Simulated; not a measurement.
Species: Si29H27(OH)9 nanodot, groups spread as far apart as possible (charge 0, multiplicity 1).

All values below come from PBE-D3(BJ)/def2-SVP. No frequencies were computed at this level.

Input:
```yaml
crystal:
  periodic: [false, false, false]
  atoms:
    - { symbol: Si, position_ang: [0.153313, 0.055019, 0.070128] }
    - { symbol: Si, position_ang: [-1.24144, -1.339949, 1.40976] }
    - { symbol: Si, position_ang: [-1.279554, 1.366918, -1.318058] }
    - { symbol: Si, position_ang: [1.504527, -1.328009, -1.351211] }
    - { symbol: Si, position_ang: [1.524015, 1.443362, 1.493348] }
    - { symbol: Si, position_ang: [-2.601189, -2.67472, -0.040947] }
    - { symbol: Si, position_ang: [-2.593875, -0.100697, -2.683383] }
    - { symbol: Si, position_ang: [-2.596156, 0.129728, 2.696472] }
    - { symbol: Si, position_ang: [-2.600655, 2.739292, 0.131711] }
    - { symbol: Si, position_ang: [0.029853, -2.700718, -2.641452] }
    - { symbol: Si, position_ang: [0.203824, -2.647569, 2.7975] }
    - { symbol: Si, position_ang: [0.170006, 2.698069, -2.650068] }
    - { symbol: Si, position_ang: [0.059023, 2.779638, 2.818689] }
    - { symbol: Si, position_ang: [2.756012, -2.676779, 0.148966] }
    - { symbol: Si, position_ang: [2.861382, 0.090872, -2.710599] }
    - { symbol: Si, position_ang: [2.894009, -0.006615, 2.79906] }
    - { symbol: Si, position_ang: [2.784224, 2.750079, -0.039266] }
    - { symbol: Si, position_ang: [-4.037793, -1.448859, -1.43677] }
    - { symbol: Si, position_ang: [-4.048501, 1.554576, 1.529278] }
    - { symbol: Si, position_ang: [-1.370324, -4.120692, -1.402101] }
    - { symbol: Si, position_ang: [-1.334083, -1.488168, -4.097333] }
    - { symbol: Si, position_ang: [-1.396286, 1.526924, 4.149968] }
    - { symbol: Si, position_ang: [-1.336101, 4.144526, 1.530602] }
    - { symbol: Si, position_ang: [1.580748, -4.101185, 1.597707] }
    - { symbol: Si, position_ang: [1.624774, -1.393511, 4.185322] }
    - { symbol: Si, position_ang: [1.608693, 1.51767, -4.078113] }
    - { symbol: Si, position_ang: [1.581658, 4.155708, -1.478955] }
    - { symbol: Si, position_ang: [4.213128, -1.460566, 1.527314] }
    - { symbol: Si, position_ang: [4.20636, 1.523935, -1.444581] }
    - { symbol: H, position_ang: [0.876193, 3.636293, 3.708514] }
    - { symbol: H, position_ang: [3.73703, -0.718221, -3.591472] }
    - { symbol: H, position_ang: [3.783925, 0.827254, 3.639601] }
    - { symbol: H, position_ang: [-4.806546, -2.372113, -2.303584] }
    - { symbol: H, position_ang: [-5.139453, -0.779009, -0.719424] }
    - { symbol: H, position_ang: [-5.216337, 0.885962, 0.930259] }
    - { symbol: H, position_ang: [-4.73157, 2.439015, 2.508414] }
    - { symbol: H, position_ang: [-2.254898, -4.866284, -2.328673] }
    - { symbol: H, position_ang: [-0.661796, -5.239535, -0.753161] }
    - { symbol: H, position_ang: [-2.239977, -2.362714, -4.876135] }
    - { symbol: H, position_ang: [-0.672178, -0.75494, -5.194075] }
    - { symbol: H, position_ang: [-2.331476, 2.423495, 4.870251] }
    - { symbol: H, position_ang: [-0.763155, 0.849264, 5.294359] }
    - { symbol: H, position_ang: [-2.2199, 4.931399, 2.420406] }
    - { symbol: H, position_ang: [-0.620887, 5.229742, 0.836715] }
    - { symbol: H, position_ang: [0.960538, -5.259752, 0.932951] }
    - { symbol: H, position_ang: [2.560314, -4.795844, 2.472451] }
    - { symbol: H, position_ang: [0.953715, -0.676312, 5.282382] }
    - { symbol: H, position_ang: [2.525024, -2.282685, 4.952125] }
    - { symbol: H, position_ang: [0.956411, 0.895483, -5.241446] }
    - { symbol: H, position_ang: [2.498772, 2.483885, -4.769205] }
    - { symbol: H, position_ang: [0.939733, 5.336284, -0.869136] }
    - { symbol: H, position_ang: [2.500414, 4.854557, -2.418876] }
    - { symbol: H, position_ang: [4.947095, -2.382916, 2.42676] }
    - { symbol: H, position_ang: [5.344082, -0.811375, 0.843594] }
    - { symbol: H, position_ang: [5.32028, 0.856922, -0.753606] }
    - { symbol: H, position_ang: [4.957306, 2.446193, -2.331111] }
    - { symbol: O, position_ang: [-3.448688, -3.715538, 0.914935] }
    - { symbol: H, position_ang: [-3.993258, -3.413248, 1.634948] }
    - { symbol: O, position_ang: [3.633139, 3.626296, 1.072314] }
    - { symbol: H, position_ang: [4.298493, 4.267217, 0.842164] }
    - { symbol: O, position_ang: [-3.637363, 3.614795, -0.801551] }
    - { symbol: H, position_ang: [-3.340689, 4.115252, -1.554845] }
    - { symbol: O, position_ang: [3.552693, -3.554305, -1.01507] }
    - { symbol: H, position_ang: [4.23267, -4.185143, -0.799118] }
    - { symbol: O, position_ang: [-3.63997, 0.839132, -3.542506] }
    - { symbol: H, position_ang: [-3.344346, 1.539362, -4.115824] }
    - { symbol: O, position_ang: [-3.420682, -1.062505, 3.525454] }
    - { symbol: H, position_ang: [-4.088575, -0.845743, 4.169265] }
    - { symbol: O, position_ang: [0.982153, -3.557525, -3.677826] }
    - { symbol: H, position_ang: [1.714581, -4.082123, -3.36905] }
    - { symbol: O, position_ang: [-0.728993, -3.676972, 3.681914] }
    - { symbol: H, position_ang: [-1.471357, -3.372767, 4.193935] }
    - { symbol: O, position_ang: [-1.018278, 3.521372, -3.483252] }
    - { symbol: H, position_ang: [-0.804182, 4.158816, -4.158153] }
basis:
  gaussian: { orbitals: def2-svp }
hamiltonian:
  xc: pbe
  dispersion: d3bj
relax:
  max_steps: 150
  f_tol: 0.02
scf:
  lower_state_search: "off"
```

Output:

```
[...]
these checks for a lower state are left out or cut short: stability, starts, cluster_reference, orbital_swaps, neighbouring_geometries, increment
9059 factors; their error is unknown
mean field -247257.20241558 eV, -9086.5345918214 hartree, gradient 2.5e-6 eV, S^2 0.000000; 0 other end points of the search recorded, 0 dependent functions left out
reference -247257.20251814 eV, -9086.5345955903 hartree; 257, 257 occupied and 571, 571 virtual orbitals, 9059 factors
relax step   5: F+E_penalty+E_count = -247263.00500765 eV  Δ(F+E_penalty+E_count) = -2.298e-1 eV  max|allowed force component| = 3.632e-1 eV/Å  Δτ_max = 0.1591 Å  (21 SCF iters, accepted)
these checks for a lower state are left out or cut short: stability, starts, cluster_reference, orbital_swaps, neighbouring_geometries, increment
9059 factors; their error is unknown
mean field -247257.21869733 eV, -9086.5351901645 hartree, gradient 4.2e-6 eV, S^2 0.000000; 0 other end points of the search recorded, 0 dependent functions left out
reference -247257.21879947 eV, -9086.5351939182 hartree; 257, 257 occupied and 571, 571 virtual orbitals, 9059 factors
relax step   6: F+E_penalty+E_count = -247263.04775543 eV  Δ(F+E_penalty+E_count) = -4.275e-2 eV  max|allowed force component| = 2.930e-1 eV/Å  Δτ_max = 0.1968 Å  (21 SCF iters, accepted)
these checks for a lower state are left out or cut short: stability, starts, cluster_reference, orbital_swaps, neighbouring_geometries, increment
9059 factors; their error is unknown
mean field -247257.21915276 eV, -9086.5352069012 hartree, gradient 3.6e-6 eV, S^2 0.000000; 0 other end points of the search recorded, 0 dependent functions left out
reference -247257.21925459 eV, -9086.5352106435 hartree; 257, 257 occupied and 571, 571 virtual orbitals, 9059 factors
relax step   7: F+E_penalty+E_count = -247263.06098670 eV  Δ(F+E_penalty+E_count) = -1.323e-2 eV  max|allowed force component| = 5.640e-1 eV/Å  Δτ_max = 0.1663 Å  (22 SCF iters, accepted)
these checks for a lower state are left out or cut short: stability, starts, cluster_reference, orbital_swaps, neighbouring_geometries, increment
9059 factors; their error is unknown
mean field -247257.25370506 eV, -9086.5364766748 hartree, gradient 2.0e-6 eV, S^2 0.000000; 0 other end points of the search recorded, 0 dependent functions left out
reference -247257.25380703 eV, -9086.5364804222 hartree; 257, 257 occupied and 571, 571 virtual orbitals, 9059 factors
relax step   8: F+E_penalty+E_count = -247263.09636798 eV  Δ(F+E_penalty+E_count) = -3.538e-2 eV  max|allowed force component| = 1.996e-1 eV/Å  Δτ_max = 0.0391 Å  (22 SCF iters, accepted)
these checks for a lower state are left out or cut short: stability, starts, cluster_reference, orbital_swaps, neighbouring_geometries, increment
9059 factors; their error is unknown
mean field evaluation 64: about -247257.8686 eV, gradient 1.3e1 eV
mean field -247257.24639258 eV, -9086.5362079464 hartree, gradient 3.3e-6 eV, S^2 0.000000; 0 other end points of the search recorded, 0 dependent functions left out
reference -247257.24649438 eV, -9086.5362116872 hartree; 257, 257 occupied and 571, 571 virtual orbitals, 9059 factors
relax step   9: F+E_penalty+E_count = -247263.09653706 eV  Δ(F+E_penalty+E_count) = -1.691e-4 eV  max|allowed force component| = 1.356e-1 eV/Å  Δτ_max = 0.2000 Å  (21 SCF iters, accepted)
these checks for a lower state are left out or cut short: stability, starts, cluster_reference, orbital_swaps, neighbouring_geometries, increment
9059 factors; their error is unknown
mean field -247257.27429725 eV, -9086.5372334240 hartree, gradient 1.9e-6 eV, S^2 0.000000; 0 other end points of the search recorded, 0 dependent functions left out
reference -247257.27439922 eV, -9086.5372371714 hartree; 257, 257 occupied and 571, 571 virtual orbitals, 9059 factors
relax step  10: F+E_penalty+E_count = -247263.12334289 eV  Δ(F+E_penalty+E_count) = -2.681e-2 eV  max|allowed force component| = 1.017e-1 eV/Å  Δτ_max = 0.0915 Å  (21 SCF iters, accepted)
these checks for a lower state are left out or cut short: stability, starts, cluster_reference, orbital_swaps, neighbouring_geometries, increment
9059 factors; their error is unknown
mean field -247257.28333050 eV, -9086.5375653899 hartree, gradient 2.0e-6 eV, S^2 0.000000; 0 other end points of the search recorded, 0 dependent functions left out
reference -247257.28343250 eV, -9086.5375691383 hartree; 257, 257 occupied and 571, 571 virtual orbitals, 9059 factors
relax step  11: F+E_penalty+E_count = -247263.13196563 eV  Δ(F+E_penalty+E_count) = -8.623e-3 eV  max|allowed force component| = 2.059e-2 eV/Å  Δτ_max = 0.0454 Å  (22 SCF iters, accepted)
these checks for a lower state are left out or cut short: stability, starts, cluster_reference, orbital_swaps, neighbouring_geometries, increment
9059 factors; their error is unknown
mean field -247257.28474627 eV, -9086.5376174182 hartree, gradient 1.9e-6 eV, S^2 0.000000; 0 other end points of the search recorded, 0 dependent functions left out
reference -247257.28484827 eV, -9086.5376211667 hartree; 257, 257 occupied and 571, 571 virtual orbitals, 9059 factors
relax step  12: F+E_penalty+E_count = -247263.13361164 eV  Δ(F+E_penalty+E_count) = -1.646e-3 eV  max|allowed force component| = 8.847e-3 eV/Å  Δτ_max = 0.0249 Å  (22 SCF iters, accepted)
these checks for a lower state are left out or cut short: stability, starts, cluster_reference, orbital_swaps, neighbouring_geometries, increment
9059 factors; their error is unknown
mean field evaluation 96: about -247257.2845 eV, gradient 1.0e-3 eV
mean field -247257.28446257 eV, -9086.5376069925 hartree, gradient 1.9e-6 eV, S^2 0.000000; 0 other end points of the search recorded, 0 dependent functions left out
reference -247257.28456458 eV, -9086.5376107414 hartree; 257, 257 occupied and 571, 571 virtual orbitals, 9059 factors
relax step  13: F+E_penalty+E_count = -247263.13424899 eV  Δ(F+E_penalty+E_count) = -6.374e-4 eV  max|allowed force component| = 1.821e-2 eV/Å  Δτ_max = 0.0264 Å  (22 SCF iters, accepted)
Total energy: -247263.13435100 eV, -9086.7525864272 hartree
Atom 0 at     0.264482     0.089038     0.093091 Å, force    -0.001180    -0.001232     0.003286 eV/Å
Atom 1 at    -1.139863    -1.264957     1.326969 Å, force    -0.004387     0.001511    -0.000464 eV/Å
Atom 2 at    -1.199288     1.279610    -1.232064 Å, force    -0.001499     0.000258    -0.001192 eV/Å
Atom 3 at     1.464052    -1.305635    -1.315073 Å, force     0.001043     0.002450     0.001443 eV/Å
Atom 4 at     1.575121     1.435409     1.479316 Å, force    -0.001330    -0.001542    -0.000095 eV/Å
Atom 5 at    -2.607008    -2.611200     0.058493 Å, force     0.002766     0.003103     0.000285 eV/Å
Atom 6 at    -2.454787    -0.001308    -2.765019 Å, force     0.005972    -0.003383     0.003100 eV/Å
Atom 7 at    -2.618127    -0.046358     2.657715 Å, force     0.000224     0.002951    -0.005557 eV/Å
Atom 8 at    -2.584187     2.696192     0.034220 Å, force     0.000281    -0.001186    -0.000899 eV/Å
Atom 9 at     0.169124    -2.803254    -2.594945 Å, force    -0.003954     0.000785    -0.001974 eV/Å
Atom 10 at     0.071703    -2.557223     2.865807 Å, force     0.001220     0.003122    -0.002870 eV/Å
Atom 11 at    -0.038626     2.738002    -2.621265 Å, force     0.001186    -0.003932     0.002064 eV/Å
Atom 12 at     0.087946     2.585036     2.911209 Å, force     0.000616     0.000202    -0.006021 eV/Å
Atom 13 at     2.727538    -2.768608     0.006974 Å, force    -0.001643    -0.000352     0.002687 eV/Å
Atom 14 at     2.761836     0.109974    -2.683768 Å, force    -0.003341    -0.000307     0.004330 eV/Å
Atom 15 at     3.031867    -0.029094     2.624183 Å, force    -0.000870     0.001009    -0.002543 eV/Å
Atom 16 at     2.731456     2.906351     0.051183 Å, force    -0.001505    -0.004163    -0.004285 eV/Å
Atom 17 at    -3.905664    -1.372499    -1.512770 Å, force     0.001986     0.004557    -0.005621 eV/Å
Atom 18 at    -4.018689     1.476203     1.483526 Å, force    -0.000998     0.003299    -0.002685 eV/Å
Atom 19 at    -1.379281    -4.081925    -1.312574 Å, force    -0.004129     0.002125     0.001102 eV/Å
Atom 20 at    -1.205978    -1.571343    -4.057405 Å, force     0.000810    -0.005031     0.001010 eV/Å
Atom 21 at    -1.429379     1.290276     4.193645 Å, force    -0.003915    -0.000053     0.004292 eV/Å
Atom 22 at    -1.335468     3.957125     1.613096 Å, force    -0.000738    -0.003980     0.002075 eV/Å
Atom 23 at     1.485308    -4.001676     1.630278 Å, force    -0.000934    -0.000869     0.002083 eV/Å
Atom 24 at     1.717259    -1.349731     4.077334 Å, force    -0.001153    -0.000999    -0.000062 eV/Å
Atom 25 at     1.456264     1.567262    -4.032276 Å, force    -0.003342     0.000621    -0.006966 eV/Å
Atom 26 at     1.392883     4.199186    -1.440875 Å, force     0.004092     0.000727     0.000661 eV/Å
Atom 27 at     4.283190    -1.560919     1.309372 Å, force    -0.007608    -0.006725     0.003615 eV/Å
Atom 28 at     4.071399     1.621833    -1.422352 Å, force    -0.003796     0.002191    -0.004189 eV/Å
Atom 29 at     0.865153     3.464019     3.862314 Å, force     0.000915     0.000095     0.001645 eV/Å
Atom 30 at     3.668465    -0.671671    -3.604128 Å, force     0.001264    -0.000434    -0.000184 eV/Å
Atom 31 at     4.008294     0.769272     3.455790 Å, force     0.001211     0.000190    -0.000238 eV/Å
Atom 32 at    -4.573421    -2.382191    -2.417061 Å, force     0.000743    -0.000879    -0.000209 eV/Å
Atom 33 at    -4.987154    -0.576983    -0.833660 Å, force     0.001444     0.000347     0.000360 eV/Å
Atom 34 at    -5.149406     0.770077     0.787542 Å, force     0.002394     0.000454     0.001196 eV/Å
Atom 35 at    -4.615705     2.428051     2.495112 Å, force     0.001762    -0.000811    -0.000336 eV/Å
Atom 36 at    -2.318776    -4.731698    -2.302113 Å, force     0.001745     0.000116    -0.000836 eV/Å
Atom 37 at    -0.695475    -5.176572    -0.540486 Å, force     0.000610     0.000888     0.000625 eV/Å
Atom 38 at    -2.221294    -2.490630    -4.695964 Å, force     0.000991     0.000219    -0.000482 eV/Å
Atom 39 at    -0.424514    -0.913410    -5.161928 Å, force     0.000252     0.000423     0.002296 eV/Å
Atom 40 at    -2.358285     2.282147     4.856317 Å, force     0.002842    -0.003446     0.000211 eV/Å
Atom 41 at    -0.773881     0.472366     5.271728 Å, force    -0.000042     0.001290    -0.003174 eV/Å
Atom 42 at    -2.318309     4.588937     2.572872 Å, force     0.000135    -0.000256    -0.000058 eV/Å
Atom 43 at    -0.549075     5.070244     0.976059 Å, force     0.000639     0.000451    -0.000290 eV/Å
Atom 44 at     0.764298    -5.145564     0.970127 Å, force     0.001947     0.001317     0.001324 eV/Å
Atom 45 at     2.525718    -4.601455     2.551754 Å, force     0.000031     0.000284    -0.000932 eV/Å
Atom 46 at     1.162855    -0.485402     5.177026 Å, force     0.000211    -0.001238     0.000339 eV/Å
Atom 47 at     2.634268    -2.367693     4.716263 Å, force     0.000327     0.001534     0.000178 eV/Å
Atom 48 at     0.744620     0.847758    -5.143959 Å, force     0.001581     0.002756    -0.000148 eV/Å
Atom 49 at     2.418203     2.552697    -4.657391 Å, force    -0.000370    -0.001351    -0.000583 eV/Å
Atom 50 at     0.666357     5.322004    -0.752090 Å, force    -0.001475     0.003468     0.001452 eV/Å
Atom 51 at     2.361414     4.830055    -2.419688 Å, force    -0.001654     0.001292     0.002386 eV/Å
Atom 52 at     4.964510    -2.475511     2.301924 Å, force     0.002535     0.001754    -0.000807 eV/Å
Atom 53 at     5.348979    -0.882895     0.493412 Å, force     0.005131     0.004665    -0.004189 eV/Å
Atom 54 at     5.180605     0.930506    -0.677409 Å, force     0.007201    -0.002845     0.003311 eV/Å
Atom 55 at     4.712676     2.579181    -2.403798 Å, force     0.001028    -0.001995     0.000277 eV/Å
Atom 56 at    -3.583877    -3.389693     1.205685 Å, force    -0.002907    -0.004034     0.001910 eV/Å
Atom 57 at    -3.746366    -2.803233     1.981556 Å, force     0.004741     0.001721    -0.003257 eV/Å
Atom 58 at     3.655364     3.914103     1.063168 Å, force     0.004914     0.004737    -0.002853 eV/Å
Atom 59 at     4.235234     4.536004     0.586063 Å, force    -0.003578    -0.003295     0.004760 eV/Å
Atom 60 at    -3.413321     3.683726    -1.065849 Å, force    -0.006875     0.004449    -0.000497 eV/Å
Atom 61 at    -2.921443     3.755870    -1.914099 Å, force     0.004770    -0.005196     0.004218 eV/Å
Atom 62 at     3.332805    -3.845796    -1.201331 Å, force    -0.002741     0.007846     0.000566 eV/Å
Atom 63 at     3.763909    -4.650217    -0.856761 Å, force     0.002264    -0.007266     0.000498 eV/Å
Atom 64 at    -3.235912     1.142738    -3.744358 Å, force     0.001556     0.018215    -0.005605 eV/Å
Atom 65 at    -2.712246     1.974174    -3.815906 Å, force    -0.005915    -0.017981     0.004657 eV/Å
Atom 66 at    -3.447983    -1.420067     3.357075 Å, force     0.001015    -0.001369     0.002533 eV/Å
Atom 67 at    -4.148281    -1.210146     4.004500 Å, force     0.000692     0.000927    -0.001912 eV/Å
Atom 68 at     1.328768    -3.770318    -3.363893 Å, force    -0.006441     0.004001    -0.003126 eV/Å
Atom 69 at     2.087559    -3.945863    -2.756227 Å, force     0.006509    -0.002509     0.005570 eV/Å
Atom 70 at    -1.046145    -3.328654     3.879044 Å, force    -0.014812    -0.002382     0.005987 eV/Å
Atom 71 at    -1.924531    -2.890700     3.827534 Å, force     0.014931    -0.002516    -0.002548 eV/Å
Atom 72 at    -1.417839     3.467955    -3.408882 Å, force    -0.007536    -0.002029     0.002223 eV/Å
Atom 73 at    -1.222296     4.147409    -4.082310 Å, force     0.002142     0.003234    -0.002872 eV/Å
Dipole moment:     0.585171     0.707853     0.156657 e Å
Checks for a lower state left out: stability, starts, cluster_reference, orbital_swaps, neighbouring_geometries, increment
```

Cost: around 30 core-minutes (rough).
